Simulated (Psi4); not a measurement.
C$_{3}$H$_{12}$Si$_{3}$, charge -1, doublet, geometry from GFN2-xTB (a state made from the parent by changing its charge; the spin is typed, not shown lowest) (a gas-phase anion, which may not be bound at this level), with bond 15-5 at 2.2 times its length.

The Psi4 input:
```
memory 2 GB

molecule mol {
-1 2
C    -0.697437    1.269766   -0.973738
Si    1.127880    1.478416   -0.408516
C     1.825189   -0.287184   -0.266491
Si    0.744436   -1.489288    0.724240
C    -1.090435   -1.494922    0.246912
Si   -1.885971    0.229989    0.122184
H    -0.687885    0.821418   -1.974188
H    -1.133736    2.265025   -1.110221
H     2.013091    2.228958   -1.339836
H     1.095577    2.304448    0.817395
H     2.003322   -0.670773   -1.274576
H     2.805548   -0.260010    0.214229
H     1.357144   -2.792929    1.137107
H     0.709458   -0.817966    2.104824
H    -2.252021   -2.809707    1.888818
H    -1.239512   -2.014050   -0.703555
H    -2.074598    0.991268    1.375622
H    -3.262708    0.043566   -0.410837
}

set {
  basis sto-3g
  reference uhf
  stability_analysis follow
  scf_type pk
}

energy('scf')
print_variables()
```

Question: What nuclear repulsion energy does HF/STO-3G run with Psi4 give?

Answer: 439.1781 Eh

Question: Estimate the total energy that HF/STO-3G returns for this input.

Answer: -975.717534 Ha

Question: Predict the <S^2> from HF/STO-3G.

Answer: 0.751

Question: Give the number of basis functions at the level HF/STO-3G.

Answer: 54

A gas-phase anion may not be bound at this level; its values then depend on the basis.

These values belong to the state on which the SCF converged, which isn't shown to be the lowest.
